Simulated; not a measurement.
Task: These are the eigenvalues of the occupied orbitals of an atom or ion with whole-number occupations (eV). Method: scalar-relativistic Kohn-Sham, LDA (Slater exchange, Perdew-Wang correlation), spin-polarised, spherical densities, finite nucleus; Fermi nuclear charge, rms radius of each element as measured or else 0.836 A^(1/3) + 0.57 fm; computed with a radial shooting solver on a logarithmic mesh with Libxc functionals.

orbital  eigenvalue
1s up     -101232.0
1s down   -101232.0
2s up     -18522.82
2s down   -18522.81
2p up     -15672.28
2p down   -15672.28
3s up     -4568.887
3s down   -4568.885
3p up     -3765.130
3p down   -3765.128
3d up     -3004.013
3d down   -3004.011
4s up     -1104.414
4s down   -1104.411
4p up     -841.1387
4p down   -841.1355
4d up     -555.1577
4d down   -555.1542
4f up     -244.4882
4f down   -244.4846
5s up     -221.6364
5s down   -221.6293
5p up     -143.5482
5p down   -143.5389
5d up      -57.6813
5d down    -57.6669
6s up      -28.6321
6s down    -28.6037
6p up      -12.3453
6p down    -12.2619
7s up       -2.4946

Which element is it, and in what charge state? The configuration may be excited. Open shells, if any, are filled with parallel spins first.

Result: Z = 87, francium, charge 0: Fr in [Rn] 7s1. The list shows which subshells hold electrons but not how many an open one holds; the 1s level, -3720.2 hartree, gives Z - s = 86.3 by -(Z - s)^2/2, which with screening and relativity narrows Z to a few neighbours, and the depths of the outer levels then fix element, charge and occupations together.

The calculation behind this took 0.32 s of wall time on one thread (processor not recorded).
